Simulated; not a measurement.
Ra+, 87 electrons, occupied as [Rn] 7s1. Method: scalar-relativistic Kohn-Sham, exchange-only LDA, spin-polarised, spherical densities, finite nucleus; open shells are filled with parallel spins first (spin-orbit coupling, left out, can overturn this in heavy ions); Fermi nuclear charge, rms radius 5.7211 fm; computed with a radial shooting solver on a logarithmic mesh with Libxc functionals.

Unscreened Slater integrals over Kohn-Sham orbitals (hartree). They are taken over the spin-up orbitals. Empty in this configuration: 6d.

| integral | value |
|---|---|
| F0(7s,7s) | 0.20715 |
| F0(7s,6p) | 0.25204 |
| G1(7s,6p) | 0.027233 |
| F0(7s,6s) | 0.25854 |
| G0(7s,6s) | 0.010894 |
| F0(7s,5d) | 0.26864 |
| G2(7s,5d) | 0.0096901 |
| F0(7s,6d) | 0.22043 |
| G2(7s,6d) | 0.096545 |
| F0(6p,6p) | 0.42841 |
| F2(6p,6p) | 0.23268 |
| F0(6p,6s) | 0.47151 |
| G1(6p,6s) | 0.29163 |
| F0(6p,5d) | 0.52640 |
| F2(6p,5d) | 0.17112 |
| G1(6p,5d) | 0.054483 |
| G3(6p,5d) | 0.050285 |
| F0(6p,6d) | 0.29432 |
| F2(6p,6d) | 0.12424 |
| G1(6p,6d) | 0.12336 |
| G3(6p,6d) | 0.076540 |
| F0(6s,6s) | 0.53700 |
| F0(6s,5d) | 0.63370 |
| G2(6s,5d) | 0.11613 |
| F0(6s,6d) | 0.30462 |
| G2(6s,6d) | 0.052529 |
| F0(5d,5d) | 0.90244 |
| F2(5d,5d) | 0.47753 |
| F4(5d,5d) | 0.32351 |
| F0(5d,6d) | 0.31689 |
| F2(5d,6d) | 0.054450 |
| F4(5d,6d) | 0.020972 |
| G0(5d,6d) | 0.0090950 |
| G2(5d,6d) | 0.011644 |
| G4(5d,6d) | 0.0098018 |
| F0(6d,6d) | 0.24182 |
| F2(6d,6d) | 0.12548 |
| F4(6d,6d) | 0.082145 |

Time and hardware: the calculation behind this needed 9.4 s (wall time) on one thread (processor not recorded).
